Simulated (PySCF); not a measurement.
# How methods differ on the ionisation energy of Sg¹⁰⁰⁺

Sg¹⁰⁰⁺ [He] 2s2 2p2 [2p1/2^2, M_J = 0] → Sg¹⁰¹⁺ [He] 2s2 2p1 [2p1/2^1, M_J = 1/2], as a difference of total energies. All numbers are calculated (PySCF 2.14, the two-component X2C-1e Hamiltonian, in an uncontracted even-tempered set (15 s from 120 bohr⁻², ratio 2.4; 14 p from 150 bohr⁻², ratio 2.4; 5 d from 480 bohr⁻², ratio 2.6; 4 f from 720 bohr⁻², ratio 2.6)). Correlated levels: nothing frozen; the 24 highest virtual spinors dropped. "Screened" scales the spin-orbit matrix elements by Boettger's factors to mimic the two-electron term; Breit and QED terms are absent.

```tsv
method	ionisation energy (eV)
GHF (spin-free)	38708.0
GMP2 (spin-free)	38708.9
GHF (screened spin-orbit)	45025.9
GMP2 (screened spin-orbit)	45028.3
```

Problem. How much does correlation contribute at GMP2 (screened spin-orbit)?

Solution. 45028.3 − (45025.9) = 2.4 eV, measured against GHF (screened spin-orbit).

For this ion Breit and QED terms and the two-electron picture change, all absent here, outweigh the correlation shift from GHF to GMP2.

The spin-free rows relax to the high-spin LS determinant and lack the spin-orbit shift.

The labels give the starting determinants; with spin-orbit coupling the two ends relaxed to ⟨J²⟩ = 0.00, ⟨L²⟩ = 1.33, ⟨S²⟩ = 1.33 and ⟨J²⟩ = 0.75, ⟨L²⟩ = 2.00, ⟨S²⟩ = 0.75.

For comparison: 44900 ± 500 eV (theoretical estimate listed by NIST; NIST Atomic Spectra Database, ionization energies).
